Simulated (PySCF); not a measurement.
Heteroatom series: benzo-fused heterole. Isolated molecules, 0 K electronic values unless said otherwise. Strings in code marks are SMILES.

The T1 excitation (TDA) from two functionals at the same geometries (PBE0-D3(BJ)/def2-SVP), both in PySCF: PBE-D3(BJ)/def2-TZVP and PBE0-D3(BJ)/def2-TZVP. Excitations are Tamm–Dancoff values on a coarser integration grid. The basis has no diffuse functions, so Rydberg states are missing or too high.

```tsv
species	PBE-D3(BJ)/def2-TZVP (eV)
E = [GaH] (`c1ccc2C=[CH][GaH][c]2c1`)	2.37
E = S(=O)(=O) (`O=S1(=O)C=Cc2ccccc21`)	2.86
E = C(=C) (`c12c(cccc2)C=CC1=C`)	2.40
E = C(C)(C) (`CC1(C)C=Cc2ccccc21`)	3.17
```

Problem. What does PBE0-D3(BJ)/def2-TZVP give for each?

Solution. 
- E = [GaH] (`c1ccc2C=[CH][GaH][c]2c1`): 2.49
- E = S(=O)(=O) (`O=S1(=O)C=Cc2ccccc21`): 2.91
- E = C(=C) (`c12c(cccc2)C=CC1=C`): 2.49
- E = C(C)(C) (`CC1(C)C=Cc2ccccc21`): 3.18
Over these rows, drawn at random from the members with no instability flagged (it was tested for open shells, ions and some series alone), PBE minus PBE0-D3(BJ): mean -0.06 eV, from -0.11 eV to 0.00 eV.
